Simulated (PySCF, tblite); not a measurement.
Isomers of C6H8NO (doublet state), one GFN2-xTB conformer each. Single-point energies are computed at B3LYP/pcH-1 (PySCF, gas phase, no added dispersion term), electronic only. GFN2-xTB treats the open shell by occupation alone, and not every SCF solution was tested for stability.

```csv
SMILES,GFN2-xTB relative energy (kcal/mol)
CC(=O)[C]1C=CNC1,0.0
C#C[CH]C(=O)N(C)C,40.1
```

Conformers: `[CH3:1][C:2](=[O:3])[C:4]1[CH:5]=[CH:6][NH:7][CH2:8]1` (doublet state) with C1–C2–C4–C5 0°; `[CH:1]#[C:2][CH:3][C:4](=[O:5])[N:6]([CH3:7])[CH3:8]` (doublet state) with C2–C3–C4–O5 -153°, C3–C4–N6–C7 7°.

Task: What does B3LYP/pcH-1 give for the same structures?

Result: 
```json
{"SMILES": "CC(=O)[C]1C=CNC1", "B3LYP/pcH-1 E (Eh)": "-363.41543", "B3LYP/pcH-1 (kcal/mol)": "0.0", "GFN2-xTB (kcal/mol)": "0.0", "point group": "Cs"}
{"SMILES": "C#C[CH]C(=O)N(C)C", "B3LYP/pcH-1 E (Eh)": "-363.35229", "B3LYP/pcH-1 (kcal/mol)": "39.6", "GFN2-xTB (kcal/mol)": "40.1", "point group": "C1"}
```

Both levels put the same isomer lowest. As drawn, the lower has an N–H bond, which the higher lacks.

Task: What happens when harmonic zero-point energies from GFN2-xTB frequencies are added?

Result: 
```json
{"SMILES": "CC(=O)[C]1C=CNC1", "ZPE (kcal/mol)": "79.0", "electronic (kcal/mol)": "0.0", "with ZPE (kcal/mol)": "0.0"}
{"SMILES": "C#C[CH]C(=O)N(C)C", "ZPE (kcal/mol)": "76.9", "electronic (kcal/mol)": "39.6", "with ZPE (kcal/mol)": "37.5"}
```

The zero-point energies span 2.1 kcal/mol. The order is unchanged.

Wall-clock times with 16 atoms in the input: PySCF (2 runs), 2.2 to 3.2 min each. They ran on one thread of AMD EPYC or Intel Xeon at 2.5 GHz. The hosts were shared with other jobs.
